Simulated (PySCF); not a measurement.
Choosing a molecule for a target property.

Each SMILES stands for a single optimised conformer of the isolated species, non-relativistic unless stated. Electronic properties by PySCF.

The conformers computed, where there is a choice (atom-mapped SMILES and torsion angles):
- `[CH2:1]=[CH:2][C@@H:3]1[CH2:4][CH2:5][Si:6]1([OH:7])[OH:8]`: C1–C2–C3–C4 -147°, H–O7–Si6–C5 -50°, H–O8–Si6–C5 -147°
- `[CH2:1]=[C:2]=[C:3]([CH3:4])[C:5](=[O:6])[O:7][CH3:8]`: C2–C3–C5–O6 -179°, C3–C5–O7–C8 180°

The conformers of `CC1C(=O)CCC1=O` aren't listed.

(1) Wanted: HOMO energy above -7 eV (B3LYP/def2-SVPD) and electronic spatial extent ⟨r²⟩ about the centre of nuclear charge below 1000 bohr² (B3LYP/def2-SVPD), at GFN2-xTB geometries. Which candidate meets both?
A. `C=C=C(C)C(=O)OC`
B. `Clc1cpc[nH]1`
C. `O=CC#C[C@H]1C[C@H](Cl)C1`
D. `C=C[C@@H]1CC[Si]1(O)O`

(2) Wanted: HOMO–LUMO gap below 5.4 eV (B3LYP/def2-SVPD) and static isotropic polarisability below 96 au (B3LYP/def2-SVPD), at GFN2-xTB geometries. Which candidate meets both?
A. `O=CC#C[C@H]1C[C@H](Cl)C1`
B. `CC1C(=O)CCC1=O`
C. `Clc1cpc[nH]1`
D. `C1C[Si](O)(O)[C@@H]1C=C`

Answers

(1) B. Computed values:
```csv
species,HOMO energy,electronic spatial extent ⟨r²⟩ about the centre of nuclear charge
O=CC#C[C@H]1C[C@H](Cl)C1,-7.75 eV,2272 bohr²
C=C=C(C)C(=O)OC,-7.46 eV,1089 bohr²
C=C[C@@H]1CC[Si]1(O)O,-6.42 eV,1209 bohr²
Clc1cpc[nH]1,-6.32 eV,846 bohr²
```

(2) B. Computed values:
```csv
species,HOMO–LUMO gap,static isotropic polarisability
CC1C(=O)CCC1=O,5.31 eV,72.7 au
O=CC#C[C@H]1C[C@H](Cl)C1,5.49 eV,101.6 au
Clc1cpc[nH]1,5.62 eV,79.5 au
C1C[Si](O)(O)[C@@H]1C=C,6.19 eV,91.0 au
```

Time and hardware: 5 timed runs behind this (TDDFT B3LYP/def2-SVPD; inputs of 9 to 18 atoms) took 12 s to 1.9 min of wall time each (median 43 s), on one thread of various Arm Neoverse processors (where recorded). Some hosts were shared, so the times are rough.
